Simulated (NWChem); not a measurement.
|  | SMILES | formula | geometry optimised at |
|---|---|---|---|
| A | C#CCN[SiH3] | C3H7NSi | PBE0/def2-SVP |
| B | CO[SeH] | CH4OSe | PBE0/def2-SVP |
| C | F/C=C(/[SiH3])Cl | C2H4ClFSi | PBE0/def2-SVP |
| D | ClC[C@@H]([SiH3])F | C2H6ClFSi | PBE0/def2-SVP |

Q: Rank by dipole moment, lowest first, as NWChem gives it at PBE0/6-31G*. Flexible species stand in one conformer each, which need not be the lowest.

A: A (0.86 D), B (1.59 D), C (2.01 D), D (2.58 D)
